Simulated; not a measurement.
Program: an electronic-structure code.

Input file:

```yaml
crystal:
  periodic: [false, false, false]
  atoms:
    - { symbol: Sn, position_ang: [0.092681, -0.078625, 0.31019] }
    - { symbol: H, position_ang: [0.002197, 0.119549, 2.003333] }
    - { symbol: Cl, position_ang: [2.376712, -0.16369, -0.245274] }
    - { symbol: Cl, position_ang: [-0.759273, 1.888486, -0.657279] }
    - { symbol: C, position_ang: [-0.876909, -1.726534, -0.631982] }
    - { symbol: H, position_ang: [-1.434821, -2.310847, 0.111999] }
    - { symbol: H, position_ang: [-1.56439, -1.331502, -1.390865] }
    - { symbol: H, position_ang: [-0.114198, -2.355537, -1.109722] }
basis:
  gaussian: { orbitals: def2-SVP }
hamiltonian:
  xc: pbe0
neb:
  order_check: false
  images: 7
  f_tol: 0.05
  max_iterations: 8
  initial_path: linear
  final_atoms:
    - { symbol: Sn, position_ang: [-1.07031248, -0.25342489, 0.99995169] }
    - { symbol: H, position_ang: [1.38503924, 0.66917852, 0.22061891] }
    - { symbol: Cl, position_ang: [1.86506504, -0.29157849, 1.00978961] }
    - { symbol: Cl, position_ang: [-0.33059922, 1.60209831, -0.5035634] }
    - { symbol: C, position_ang: [-1.02487887, -1.73281886, -0.62061274] }
    - { symbol: H, position_ang: [-0.92131072, -2.75346578, -0.2195113] }
    - { symbol: H, position_ang: [-1.97718125, -1.67374025, -1.17467505] }
    - { symbol: H, position_ang: [-0.20382273, -1.52494856, -1.32159772] }
  n_images: 5
```

Run as:

```bash
$ dft run input.yaml --threads 2 --pin off --max-ram 3072MiB --backend cpu --events-out ev --progress --plain --runs-dir out
```

**Question.** What does the program answer?

**Answer.** The program refused the input.

```
Error: YAML parse error: error: line 31 column 3: unknown field `n_images`, expected one of images, spring, climbing, order_check, relax_end_points, f_tol, exx_force_gate, max_iterations, max_displacement, density_extrapolation, optimiser, initial_path, freeze_fraction, magnetization_jump, magnetization_bend, levels_near_fermi, parallel_images, constraints, final_atoms
  --> <input>:31:3
   |
29 |     - { symbol: H, position_ang: [-1.97718125, -1.67374025, -1.1746…
30 |     - { symbol: H, position_ang: [-0.20382273, -1.52494856, -1.3215…
31 |   n_images: 5
   |   ^ unknown field `n_images`, expected one of images, spring, climbing, order_check, relax_end_points, f_tol, exx_force_gate, max_iterations, max_displacement, density_extrapolation, optimiser, initial_path, freeze_fraction, magnetization_jump, magnetization_bend, levels_near_fermi, parallel_images, constraints, final_atoms
```

The PBE0/def2-SVP path search behind this (8 atoms in its input) lasted 0.02 s of wall time on 2 threads of Arm Neoverse V1. The host was shared, so the time is rough. The program was a development build.
